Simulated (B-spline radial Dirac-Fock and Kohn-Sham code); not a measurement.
## Compton profile of Db⁹⁵⁺

System: dubnium as Db⁹⁵⁺, configuration [He] 2s2 2p6 (predicted ground configuration).

Input file task.json (cfg lists n, l and occupation; rrms is the nuclear radius in fm):

```json
{"items": [{
  "Z": 105,
  "q": 95,
  "cfg": [[1, 0, 2], [2, 0, 2], [2, 1, 6]],
  "A": 268,
  "rrms": 5.9599,
  "do": ["scatter"],
  "s": [0.0, 0.05, 0.1, 0.15, 0.2, 0.25, 0.3, 0.35, 0.4, 0.45, 0.5, 0.6, 0.7, 0.8, 0.9, 1.0, 1.1, 1.2, 1.4, 1.6, 1.8, 2.0, 2.5, 3.0, 3.5, 4.0, 5.0, 6.0],
  "pz": [0, 0.1, 0.2, 0.3, 0.4, 0.5, 0.6, 0.8, 1.0, 1.2, 1.4, 1.6, 1.8, 2.0, 2.5, 3.0, 4.0, 5.0, 7.0, 10.0, 15.0, 20.0, 30.0, 40.0, 60.0, 100.0],
  "hv_scatter": [1000, 5000, 17479.3, 20000, 30000, 50000, 100000, 200000]
}]}
```

Command: `python xray_run.py task.json out`

Level of theory: the impulse approximation on relativistic Hartree-Fock (Dirac-Fock) wave functions, averaged over the configuration; a B-spline atomic structure program. pz is in atomic units of momentum; subshell profiles are per electron, for a selection of subshells; open shells are spread over both j values by their weights.

```tsv
pz	J total	J 2s1/2	J 2p1/2	J 2p3/2
0	0.1252	0.0212	0.00998	0.0127
1.8	0.1249	0.0211	0.00998	0.0127
2	0.1249	0.0211	0.00998	0.0127
2.5	0.1247	0.0210	0.00998	0.0127
3	0.1244	0.0209	0.00998	0.0127
4	0.1239	0.0206	0.00998	0.0127
5	0.1231	0.0202	0.00998	0.0127
7	0.1211	0.0193	0.00997	0.0127
10	0.1169	0.0175	0.00992	0.0126
15	0.1070	0.0139	0.00972	0.0121
20	0.09440	0.0102	0.00928	0.0111
30	0.06690	0.00440	0.00772	0.00815
40	0.04411	0.00162	0.00574	0.00510
60	0.01943	0.000513	0.00264	0.00161
100	0.005846	0.000410	0.000529	0.000166
```

J(0) = 0.1252. The 2p3/2 subshell gives the largest part, 41 %.

Mean momentum ⟨p⟩ by subshell (a.u.): 1s1/2 148, 2s1/2 53.2, 2p1/2 67.8, 2p3/2 49.3.

Values without a named source are computed, but for edge energies of neutral atoms, which are taken from tables.
